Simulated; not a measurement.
Values are calculated unless marked as measured or tabulated.
Species: Hs+. Configuration: [Rn] 5f13 6d6 7s2 (not the ground configuration). Code: a radial shooting solver on a logarithmic mesh with Libxc functionals. Model: Dirac Kohn-Sham, PBEsol, spin-unpolarised, spherical densities, point nucleus; open shells fill j = l - 1/2 first.

Unscreened Slater integrals over Kohn-Sham orbitals (hartree). Large and small components are both included.

\begin{tabular}{lr}
integral & value \\ \hline
F0(6d5/2,6d5/2) & 0.46189 \\
F2(6d5/2,6d5/2) & 0.24313 \\
F4(6d5/2,6d5/2) & 0.16155 \\
F0(6d5/2,7s1/2) & 0.39084 \\
G2(6d5/2,7s1/2) & 0.14959 \\
F0(6d5/2,6d3/2) & 0.47760 \\
F2(6d5/2,6d3/2) & 0.25093 \\
G2(6d5/2,6d3/2) & 0.24972 \\
G4(6d5/2,6d3/2) & 0.16626 \\
F0(6d5/2,6p3/2) & 0.53550 \\
F2(6d5/2,6p3/2) & 0.26000 \\
G1(6d5/2,6p3/2) & 0.29481 \\
G3(6d5/2,6p3/2) & 0.18450 \\
F0(7s1/2,7s1/2) & 0.35265 \\
F0(7s1/2,6d3/2) & 0.39888 \\
G2(7s1/2,6d3/2) & 0.13483 \\
F0(7s1/2,6p3/2) & 0.42539 \\
G1(7s1/2,6p3/2) & 0.061431 \\
F0(6d3/2,6d3/2) & 0.49526 \\
F2(6d3/2,6d3/2) & 0.26161 \\
F0(6d3/2,6p3/2) & 0.56198 \\
F2(6d3/2,6p3/2) & 0.28309 \\
G1(6d3/2,6p3/2) & 0.33731 \\
G3(6d3/2,6p3/2) & 0.21077 \\
F0(6p3/2,6p3/2) & 0.67150 \\
F2(6p3/2,6p3/2) & 0.36758 \\
\end{tabular}

Run time: the calculation behind this needed 0.17 s on one thread (processor not recorded).
